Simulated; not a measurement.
Bk42+, configuration [Kr] 4d10 4f9. All-electron calculation, non-relativistic Kohn-Sham, PBE, spin-polarised, spherical densities, point nucleus; open shells are filled with parallel spins first (spin-orbit coupling, left out, can overturn this in heavy ions); relativity is left out, which matters for an element this heavy. Program: a radial shooting solver on a logarithmic mesh with Libxc functionals.

X-ray form factor f0, the Fourier transform of the density (f0(0) = 55):

| sin(theta)/lambda (1/angstrom) | f0 (electrons) |
|---|---|
| 0.05 | 54.937 |
| 0.1 | 54.749 |
| 0.15 | 54.438 |
| 0.2 | 54.006 |
| 0.25 | 53.459 |
| 0.3 | 52.800 |
| 0.4 | 51.176 |
| 0.5 | 49.193 |
| 0.6 | 46.920 |
| 0.8 | 41.810 |
| 1 | 36.442 |
| 1.25 | 30.134 |
| 1.5 | 24.847 |
| 2 | 17.879 |

The calculation behind this needed 0.17 s on one thread (processor not recorded).
